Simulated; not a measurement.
Cm4+, 92 electrons, occupied as [Rn] 5f5 6d1 (not the ground configuration). Method: Dirac Kohn-Sham, PBE, spin-unpolarised, spherical densities, finite nucleus; open shells fill j = l - 1/2 first; Fermi nuclear charge, rms radius 5.8153 fm; computed with a radial shooting solver on a logarithmic mesh with Libxc functionals.

X-ray form factor f0, the Fourier transform of the density (f0(0) = 92):

sin(theta)/lambda (1/angstrom),f0 (electrons)
0.05,91.122
0.1,88.654
0.15,85.017
0.2,80.731
0.25,76.254
0.3,71.906
0.4,64.176
0.5,57.820
0.6,52.511
0.8,43.965
1,37.416
1.25,31.141
1.5,26.161
2,19.000

The run behind this took 0.11 s on one thread (processor not recorded).
